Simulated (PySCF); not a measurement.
Q: What does the PBE0-D3(BJ)/def2-SVP structure of `CC[NH][GeH3]` (GeH3(NHEt)) look like in three dimensions?

A: 
```
atom  x, y, z in Å
Ge1    0.419    1.682    1.164
H2     0.347    1.676    2.701
H3     1.890    1.629    0.691
H4    -0.204    2.989    0.617
N5    -0.485    0.207    0.601
C6    -0.517   -0.297   -0.748
C7     0.155   -1.652   -0.912
H8    -0.982   -0.347    1.286
H9    -1.558   -0.358   -1.125
H10   -0.019    0.436   -1.407
H11    1.207   -1.607   -0.587
H12    0.128   -1.992   -1.960
H13   -0.349   -2.417   -0.300
```

Any rigid rotation of these coordinates is as good. Atoms count from 1 in this order. Ge1 (germanium bonded to N and 3 H) is tetrahedral (angles from 106.4° to 112.0°). N5 (nitrogen bonded to C, Ge and H) is planar (angles 125.7°, 118.6° and 115.6°, sum 359.9°, 0.02 Å off the plane of its three neighbours).

Bonds between heavy atoms (Å): Ge1–N5 1.819, N5–C6 1.441, C6–C7 1.522.

Computed with PySCF 2.14.0, PBE0-D3(BJ)/def2-SVP geometry optimisation, gas phase.

Point group: C1 (no symmetry element, even within 0.4 Å). Stationary, but not proved a minimum. One conformer, not necessarily the lowest (Ge1–N5–C6–C7 114°).

The PBE0-D3(BJ)/def2-SVP geometry optimisation behind this (13 atoms in its input) took 33 s on one thread of Arm Neoverse V1, with a peak memory of 0.49 GiB. The host was shared with other jobs.
